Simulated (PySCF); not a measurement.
Compound: C3H10AlNS.
SMILES: `[H]/N=[CH]\[AlH2-][S+](C)C`

Torsions of this conformer, `[H]/[N:6]=[CH:5]\[AlH2-:4][S+:2]([CH3:1])[CH3:3]`: C1–S2–Al4–C5 51°, S2–Al4–C5–N6 -86°.

The closed-shell ground state was solved at several levels (PySCF, density fitting, gas phase, non-relativistic). One conformer (not necessarily the lowest) at the PBE0-D3(BJ)/def2-SVP geometry, without solvent, vibrations or thermal averaging.

```csv
level,basis functions,total energy (Eh),HOMO (eV),LUMO (eV),gap (eV),dipole (D)
mPW1PW91/pcSseg-2,370,-815.7653,-6.30,-0.84,5.46,4.67
PBE0/pcSseg-1,166,-815.1618,-6.21,-0.74,5.47,4.64
```

**Question.** Estimate the row for wB97X-D/def2-SVPD, a basis of 211 functions; the other rows only guide the guess.

**Answer.** Total energy -815.3011 Eh, HOMO -8.18 eV, LUMO 0.92 eV, gap 9.10 eV, dipole 4.65 D.

**Question.** How far do the dipole and the HOMO energy spread over the levels?

**Answer.** The dipole runs from 4.64 to 4.67 D (mean 4.65 D) and the HOMO from -8.18 to -6.21 eV.

The pairwise dispersion term of wB97X-D wasn't added to the energies; at a given geometry it leaves orbitals and properties as they are.

Wall-clock times with 16 atoms in the input: PBE0/pcSseg-1 NMR shielding, 21 s; TDDFT wB97X-D/def2-SVPD, 70 s; mPW1PW91/pcSseg-2 NMR shielding, 71 s. They ran on one thread of Arm Neoverse V1. Each time covers all that its run computed. The hosts were shared with other jobs, which can slow a run.
